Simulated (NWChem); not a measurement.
|  | SMILES | formula | geometry optimised at |
|---|---|---|---|
| A | [SiH3][Te]Cl | SiH3TeCl | PBE0/def2-SVP |
| B | [F][Sb]([Br])[Br] | SbBr2F | PBE0/def2-SVP |
| C | F[SiH2]I | SiH2IF | PBE0/def2-SVP |
| D | F[C](F)(F)[SnH3] | CH3F3Sn | PBE0/def2-SVP |

Problem. Rank by dipole moment, lowest first, as NWChem gives it at B3LYP/STO-3G, non-relativistic.

Solution. D (1.28 D), B (1.54 D), C (2.32 D), A (3.09 D)
